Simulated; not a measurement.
`C/N=C(\C)[SiH3]` + `C[O][SnH2][SeH]` → `C[O][SnH2][Se]C` + `C/N=C\[SiH3]`  (substitution at a C–C bond)

Program: an electronic-structure code. Geometries: PBE0-D4/def2-TZVP. ΔE: electronic, gas phase. CCSD(T)/CBS is the MP2 limit (def2-TZVPP, def2-QZVPP) plus CCSD(T) − MP2 in def2-TZVPP, frozen cores. Double bonds are as drawn, so ΔE can hold a change between cis and trans. Functionals use def2-TZVPP. B3LYP here is the variant with VWN-RPA as its local correlation; programs differ in this. Elements past krypton have def2 core potentials. For Se, Sn outer-core shells are correlated without core-valence functions, which leaves a few kJ/mol of doubt a bond. Scalar relativity is left out up to krypton. Each species was taken in one conformer, which may not be the lowest.

```json
{"level": "PBE-D4", "ΔE (kcal/mol)": "5.3", "difference from CCSD(T)/CBS": "-0.6"}
{"level": "r2SCAN-D4", "ΔE (kcal/mol)": "6.4", "difference from CCSD(T)/CBS": "0.5"}
{"level": "PBE0-D4", "ΔE (kcal/mol)": "6.1", "difference from CCSD(T)/CBS": "0.2"}
{"level": "B3LYP-D4", "ΔE (kcal/mol)": "5.6", "difference from CCSD(T)/CBS": "-0.3"}
{"level": "ωB97X-V", "ΔE (kcal/mol)": "6.6", "difference from CCSD(T)/CBS": "0.7"}
{"level": "ωB97M-V", "ΔE (kcal/mol)": "6.5", "difference from CCSD(T)/CBS": "0.6"}
{"level": "B2PLYP", "ΔE (kcal/mol)": "5.9", "difference from CCSD(T)/CBS": "0.0"}
{"level": "PBE", "ΔE (kcal/mol)": "5.5", "difference from CCSD(T)/CBS": "-0.4"}
{"level": "r2SCAN", "ΔE (kcal/mol)": "6.4", "difference from CCSD(T)/CBS": "0.5"}
{"level": "PBE0", "ΔE (kcal/mol)": "6.3", "difference from CCSD(T)/CBS": "0.4"}
{"level": "B3LYP", "ΔE (kcal/mol)": "6.0", "difference from CCSD(T)/CBS": "0.1"}
{"level": "HF/def2-TZVPP", "ΔE (kcal/mol)": "7.0", "difference from CCSD(T)/CBS": "1.1"}
{"level": "MP2/def2-TZVPP", "ΔE (kcal/mol)": "5.8", "difference from CCSD(T)/CBS": "-0.1"}
{"level": "SCS-MP2/def2-TZVPP", "ΔE (kcal/mol)": "5.6", "difference from CCSD(T)/CBS": "-0.3"}
{"level": "CCSD/def2-TZVPP", "ΔE (kcal/mol)": "6.0", "difference from CCSD(T)/CBS": "0.1"}
{"level": "CCSD(T)/def2-TZVPP", "ΔE (kcal/mol)": "5.7", "difference from CCSD(T)/CBS": "-0.2"}
{"level": "HF/def2-QZVPP", "ΔE (kcal/mol)": "7.0", "difference from CCSD(T)/CBS": "1.1"}
{"level": "MP2/def2-QZVPP", "ΔE (kcal/mol)": "5.9", "difference from CCSD(T)/CBS": "0.0"}
{"level": "SCS-MP2/def2-QZVPP", "ΔE (kcal/mol)": "5.7", "difference from CCSD(T)/CBS": "-0.2"}
{"level": "HF/CBS(def2)", "ΔE (kcal/mol)": "7.0", "difference from CCSD(T)/CBS": "1.1"}
{"level": "MP2/CBS(def2)", "ΔE (kcal/mol)": "6.0", "difference from CCSD(T)/CBS": "0.1"}
{"level": "CCSD/CBS(def2)", "ΔE (kcal/mol)": "6.2", "difference from CCSD(T)/CBS": "0.3"}
{"level": "CCSD(T)/CBS", "ΔE (kcal/mol)": "5.9", "difference from CCSD(T)/CBS": "0"}
```

Largest T1 diagnostic among the species: 0.012.

From PBE to PBE0 (25 % exact exchange), in def2-TZVPP and without D4, ΔE moves by +0.8 kcal/mol. In def2-TZVPP, CCSD(T) changes the Hartree–Fock value by −1.3 kcal/mol (the triples alone add −0.3 kcal/mol) and MP2 changes it by −1.2 kcal/mol.

CCSD(T)/CBS has its own doubt, a few kJ/mol and more with outer-core shells, so smaller differences from it don't rank the levels.

Wall-clock times of runs on species here (10 to 14 atoms): PBE-D4/def2-TZVPP single point (4 runs), 3 to 5.5 s each on 2 to 4 threads, plus one NVIDIA H100 GPU for one of the runs; B3LYP-D4/def2-TZVPP single point (4 runs), 3.5 to 13 s each on 2 to 4 threads, plus one NVIDIA H100 GPU for one of the runs; wB97X-V/def2-TZVPP single point (4 runs), 4.4 to 18 s each on 2 to 4 threads, plus one NVIDIA H100 GPU for one of the runs; B97M-V/def2-TZVPP single point (2 runs), 15 to 17 s each on 2 threads; PBE0-D4/def2-TZVP relaxation (4 runs), 24 s to 1.7 min each on 2 to 4 threads, plus one NVIDIA H100 GPU for one of the runs; PBE0-D4/def2-TZVP vibrational analysis (2 runs), 3.1 to 7.6 min each on 2 threads. They ran on AMD EPYC 7R13 or Arm Neoverse V1 (where recorded). Some hosts and some GPUs were shared, so the times are rough. The program was a development build.
